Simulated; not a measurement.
The numbers below are computed, except where a source is named.
How relativity changes the ionisation of neutral polonium ([Hg] 6p4) to Po+ ([Hg] 6p3). Spin-unpolarised spherical Kohn-Sham, LDA (Slater exchange, Perdew-Wang correlation), point nucleus unless stated (finite: rms radius 5.5628 fm), a radial shooting solver on a logarithmic mesh with Libxc functionals. A level marked "c x" has the speed of light scaled by that factor and shares open shells by 2j + 1; other Dirac levels either fill j = l - 1/2 first or share by 2j + 1.

| level | E(Po) (hartree) | E(Po+) (hartree) | IE (eV) | HOMO | <r> HOMO (bohr) |
|---|---|---|---|---|---|
| non-rel. | -20671.2217 | -20670.8731 | 9.484 | 6p | 2.866 |
| scalar-rel. | -22181.0038 | -22180.6573 | 9.427 | 6p | 2.813 |
| scalar-rel., finite nucleus | -22173.7596 | -22173.4131 | 9.429 | 6p | 2.813 |
| Dirac, 2j+1 shares | -22235.9597 | -22235.6065 | 9.611 | 6p3/2 | 2.945 |
| Dirac, low j first | -22236.0197 | -22235.7106 | 8.411 | 6p3/2 | 2.973 |
| Dirac, 2j+1 shares, finite nucleus | -22228.6130 | -22228.2597 | 9.613 | 6p3/2 | 2.944 |
| Dirac, c x 1.25 | -21593.5805 | -21593.2305 | 9.523 | 6p3/2 | 2.909 |
| Dirac, c x 2 | -21004.6535 | -21004.3048 | 9.487 | 6p3/2 | 2.880 |
| Dirac, c x 5 | -20722.5903 | -20722.2418 | 9.484 | 6p3/2 | 2.868 |

NIST Atomic Spectra Database: 8.418 eV (measured). The relativistic part of the total energy of Po is -1557 hartree (Dirac, 2j+1 shares, finite nucleus), 7.5 % of the non-relativistic value. Spin polarisation and multiplet splitting of open shells are left out at every level.

Beside tabulated values, note that relativity, absent from the non-relativistic runs, is large for the heavy elements, and spin-unpolarised runs miss the spin-polarisation part of the exchange energy of open shells, and scalar-relativistic runs lack spin-orbit coupling.

Run times: 18 timed runs behind this took 0.1 to 0.18 s of wall time each (median 0.16 s), on one thread (processor not recorded).
